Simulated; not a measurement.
Values are calculated unless marked as measured or tabulated.
Species: Fm LXV. Configuration: [Kr]. Code: a radial shooting solver on a logarithmic mesh with Libxc functionals. Model: scalar-relativistic Kohn-Sham, PBEsol, spin-polarised, spherical densities, finite nucleus; Fermi nuclear charge, rms radius 5.89 fm (estimated from 0.836 A^(1/3) + 0.57 fm).

Unscreened Slater integrals over Kohn-Sham orbitals (hartree). They are taken over the spin-up orbitals.

F0(4p,4p): 3.3068
F2(4p,4p): 1.7065
F0(4p,4s): 3.3951
G1(4p,4s): 2.2487
F0(4p,3d): 4.1730
F2(4p,3d): 1.2389
G1(4p,3d): 0.39917
G3(4p,3d): 0.40816
F0(4p,3p): 4.1076
F2(4p,3p): 1.3153
G0(4p,3p): 0.36343
G2(4p,3p): 0.43333
F0(4s,4s): 3.4963
F0(4s,3d): 4.3463
G2(4s,3d): 0.44279
F0(4s,3p): 4.2743
G1(4s,3p): 0.45316
F0(3d,3d): 7.4352
F2(3d,3d): 3.8165
F4(3d,3d): 2.4624
F0(3d,3p): 6.9794
F2(3d,3p): 3.3546
G1(3d,3p): 3.6548
G3(3d,3p): 2.4237
F0(3p,3p): 6.7250
F2(3p,3p): 3.3422

Time and hardware: the calculation behind this took 0.19 s (wall time) on one thread (processor not recorded).
